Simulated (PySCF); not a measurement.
## At2: from constants to spectrum

PBE0 constants of At2, ¹Σg⁺ (singlet), closed shell (At cc-pVTZ-PP with ECP60; scalar-relativistic core potentials (PySCF 2.14); masses 209.9871 and 209.9871 u):

| Property | Result |
| --- | --- |
| ωe | 163.8 cm⁻¹ |
| ωexe | 0.255 cm⁻¹ |
| Be | 0.019933 cm⁻¹ |
| αe | 3.87e-05 cm⁻¹ |
| D (centrifugal) | 1.18e-09 cm⁻¹ |
| De to At + At | 1.83 eV |

**Question.** Give the vibrational terms G(v) and spacings up to v = 6.

**Answer.** G(v) = ωe(v+½) − ωexe(v+½)².

```json
{"v": "0", "G(v) (cm⁻¹)": "81.8", "G(v) − G(v−1)": "", "Bv (cm⁻¹)": "0.01991"}
{"v": "1", "G(v) (cm⁻¹)": "245.1", "G(v) − G(v−1)": "163.3", "Bv (cm⁻¹)": "0.01987"}
{"v": "2", "G(v) (cm⁻¹)": "407.9", "G(v) − G(v−1)": "162.8", "Bv (cm⁻¹)": "0.01984"}
{"v": "3", "G(v) (cm⁻¹)": "570.2", "G(v) − G(v−1)": "162.3", "Bv (cm⁻¹)": "0.01980"}
{"v": "4", "G(v) (cm⁻¹)": "731.9", "G(v) − G(v−1)": "161.8", "Bv (cm⁻¹)": "0.01976"}
{"v": "5", "G(v) (cm⁻¹)": "893.2", "G(v) − G(v−1)": "161.3", "Bv (cm⁻¹)": "0.01972"}
{"v": "6", "G(v) (cm⁻¹)": "1053.9", "G(v) − G(v−1)": "160.7", "Bv (cm⁻¹)": "0.01968"}
```

**Question.** How well does the Morse estimate ωe²/(4ωexe) reproduce De, and what is D0?

**Answer.** It gives 3.26 eV, 178 % of the computed De. D0 = De − G(0) = 1.83 − 0.01 = 1.82 eV.

Spin–orbit coupling is left out, which matters for elements this heavy, above all for dissociation energies.
